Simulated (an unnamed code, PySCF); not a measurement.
B(CCH)(Cl)(F) (C₂HBClF), SMILES ClB(C#C)F.

Coordinates come from a PBE-D3(BJ)/def2-SVP optimisation.

Vertical ionisation energy (IE) and electron affinity (EA) in eV. Rows of orbital energies are one-electron estimates. Where ΔSCF, EOM or ADC give a negative EA the extra electron is unbound and the value depends on the basis.

| level | IE | EA |
|---|---|---|
| −ε(HOMO), −ε(LUMO), PBE0/def2-TZVP (PySCF) | 8.70 | 2.05 |
| ΔSCF, PBE0/def2-SVPD (unnamed code), final states of multiplicity 2 and 2 | 11.07 | 0.19 |

Question: What vertical singlet–triplet gap does ΔSCF give with PBE0/def2-SVPD (unnamed code)? (Estimate from the structure and the level; the computed values follow.)

Answer: 4.23 eV (triplet above singlet where positive).
